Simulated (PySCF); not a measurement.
**Electric properties by functional and basis**

Species: cyclohexylamine, C₆H₁₃N.
SMILES: `NC1CCCCC1`

PySCF, dipoles from the SCF density, polarisabilities from static response with core orbitals frozen. The structure is a single PBE0-D3(BJ)/def2-SVP conformer in the gas phase; no vibrational or solvent corrections.

The anisotropy is √(½[(α1 − α2)² + (α2 − α3)² + (α3 − α1)²]).

| level | μ (D) | α (Å³) | anisotropy (Å³) |
| --- | --- | --- | --- |
| LDA/def2-SVPD | 1.320 | 12.45 | 2.29 |
| PBE/def2-SVPD | 1.268 | 12.25 | 2.29 |
| B3LYP/def2-SVPD | 1.316 | 11.86 | 2.11 |
| PBE0/def2-SVPD | 1.310 | 11.76 | 2.11 |
| BHandHLYP/def2-SVPD | 1.354 | 11.43 | 1.95 |
| CAM-B3LYP/def2-SVPD | 1.360 | 11.65 | 1.99 |
| wB97X-D/def2-SVPD | 1.354 | 11.66 | 2.02 |
| LC-wPBE/def2-SVPD | 1.379 | 11.35 | 1.92 |
| HF/def2-SVPD | 1.389 | 11.01 | 1.76 |
| PBE0/6-31G* | 1.338 | 10.09 | 1.64 |
| PBE0/6-31+G* | 1.452 | 11.28 | 1.90 |
| PBE0/def2-SVP | 1.225 | 10.47 | 1.65 |
| PBE0/aug-cc-pVDZ | 1.299 | 12.11 | 2.26 |
| PBE0/def2-TZVP | 1.279 | 11.57 | 2.05 |

The dipole runs from 1.23 D (PBE0/def2-SVP) to 1.45 D (PBE0/6-31+G*). No reference polarisability is at hand; against PBE0 in the largest diffuse basis at hand (aug-cc-pVDZ) the other PBE0 rows deviate by 6-31G* -17%, 6-31+G* -7%, def2-SVP -14%, def2-SVPD -3%, def2-TZVP -4%. In one basis (def2-SVPD) the functionals order the polarisability from HF (lowest) to LDA (highest), a spread of 13%. With PBE0 the polarisability is 10.71 Å³ without diffuse functions (mean of 6-31G*, def2-SVP and def2-TZVP) and 11.72 Å³ with them (mean of 6-31+G*, def2-SVPD and aug-cc-pVDZ).

Cost: 14 timed runs behind this (inputs of 20 atoms) needed 20 s to 2.3 min of wall time each (median 92 s), on one thread (processor not recorded). For example: TDDFT PBE0/6-31G*, 20 s; TDDFT HF/def2-SVPD, 35 s; TDDFT PBE0/def2-TZVP, 74 s; TDDFT PBE0/def2-SVPD, 1.7 min; TDDFT wB97X-D/def2-SVPD, 1.8 min; TDDFT LC-wPBE/def2-SVPD, 2.3 min. This isn't a like-for-like benchmark.
